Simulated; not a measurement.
Reactions of `O=CC([SiH3])[SeH]`.

Calculated with an electronic-structure code (gas phase, PBE0-D4/def2-TZVP geometries, no zero-point term in ΔE). CCSD(T)/CBS adds triple-zeta CCSD(T) − MP2 to the extrapolated MP2 energy (def2 sets, frozen cores). This one scheme is used for every species, atoms too. Functionals use def2-TZVPP. B3LYP here is the variant with VWN-RPA as its local correlation; programs differ in this. Open shells (•) are unrestricted, without spin–orbit coupling. Spin–orbit coupling would lower the free atoms: a little for C, O, Si; clearly for Se. For Se outer-core shells are correlated without core-valence functions, so the limit isn't a true one: a few kJ/mol of doubt a bond, and 10 to 20 or more in all where bonds break to atoms. Scalar relativity is left out up to krypton. One conformer a species, not always the lowest.

| reaction | PBE-D4 (kcal/mol) | B3LYP-D4 (kcal/mol) | HF/CBS(def2) (kcal/mol) | CCSD(T)/CBS(def2) (kcal/mol) |
| --- | --- | --- | --- | --- |
| `O=CC([SiH3])[SeH]` + H₂ → `O=CC[SiH3]` + H₂Se | -11.9 | -14.4 | -24.4 | -13.9 |
| `O=CC([SiH3])[SeH]` → 2 C• + 6 H• + O• + Se• + Si• | 947.2 | 925.4 | 654.8 | 928.1 |
| `O=CC([SiH3])[SeH]` + H₂ → `[SiH3]C[SeH]` + `C=O` | -2.1 | -4.9 | -14.1 | -5.2 |
| `O=CC([SiH3])[SeH]` + `CB(F)F` → `O=CCB(F)F` + `[SiH3]C[SeH]` | 4.4 | 3.4 | -1.2 | 3.4 |
| `O=CC([SiH3])[SeH]` + `CS[SiH3]` → `CS[SiH2][SeH]` + `O=CC[SiH3]` | -24.8 | -25.5 | -28.9 | -26.0 |
| `O=CC([SiH3])[SeH]` + H₂O → `O=CC(O)[SiH3]` + H₂Se | 9.5 | 9.0 | 5.3 | 12.4 |
| `O=CC([SiH3])[SeH]` + `O[SiH2][SiH2]O` → `O=CO[SiH2][SiH2]O` + `[SiH3]C[SeH]` | -13.2 | -14.0 | -17.1 | -11.9 |
| `O=CC([SiH3])[SeH]` → `CC1(O)[SiH2][Se]1` | -12.3 | -8.8 | -3.9 | -11.6 |
| `O=CC([SiH3])[SeH]` → `C[SiH2][Se]C=O` | -30.7 | -29.3 | -27.5 | -27.8 |
| `O=CC([SiH3])[SeH]` + NH₃ → `NC([SiH3])[SeH]` + `C=O` | 21.9 | 20.5 | 17.8 | 21.4 |

Largest T1 diagnostic: 0.015, for `O=CO[SiH2][SiH2]O`.

Wall-clock times of runs on species here (2 to 12 atoms): PBE-D4/def2-TZVPP single point (18 runs), 0.1 to 4.3 s each on 2 to 4 threads, plus one NVIDIA H100 GPU for one of the runs; CCSD(T)/def2-TZVPP single point (18 runs), 0.1 s to 5.9 min each on 2 to 4 threads, plus one NVIDIA H100 GPU for one of the runs. They ran on various AMD EPYC, Arm Neoverse and Intel Xeon processors (where recorded). Some hosts and some GPUs were shared, and the program was a development build.
